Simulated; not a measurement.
The numbers below are computed, except where a source is named.
Fractional charge and spin in the 7s shell of actinium: the spin-up occupation runs from 0 to 1 and the spin-down occupation from 0 to 1; the fullest corner is Ac+, [Rn] 7s(up 1, down 1). Level of theory: scalar-relativistic Kohn-Sham, BLYP, spin-polarised, spherical densities, finite nucleus; Fermi nuclear charge, rms radius of each element as measured or else 0.836 A^(1/3) + 0.57 fm (a radial shooting solver on a logarithmic mesh with Libxc functionals). Energy (eV) above the fullest corner. The planes named below are the two flat planes that join the four corners, with an edge along up + down = one added electron.

| down \ up | 0 | 0.25 | 0.5 | 0.75 | 1 |
|---|---|---|---|---|---|
| 0 | 29.507 | 24.536 | 19.923 | 15.664 | 11.756 |
| 0.25 | 24.536 | 19.950 | 15.724 | 11.848 | 8.317 |
| 0.5 | 19.923 | 15.724 | 11.878 | 8.377 | 5.216 |
| 0.75 | 15.664 | 11.848 | 8.377 | 5.245 | 2.446 |
| 1 | 11.756 | 8.317 | 5.216 | 2.446 | 0.000 |

Corners above the fullest one (they belong to Ac2+ and the next ion): (up 1, down 0) 11.756 eV, (up 0, down 1) 11.756 eV, (up 0, down 0) 29.507 eV. With half an added electron in each spin the energy lies 0.122 eV from the planes (fractional-spin error, the static-correlation error of a stretched bond), and with half an added electron in spin up alone -0.709 eV (fractional-charge error). For a frontier s shell over closed shells the exact functional lies on the planes.

Cost: 15 timed runs behind this needed 0.39 to 5.4 s of wall time each (median 0.41 s), on one thread (processor not recorded).
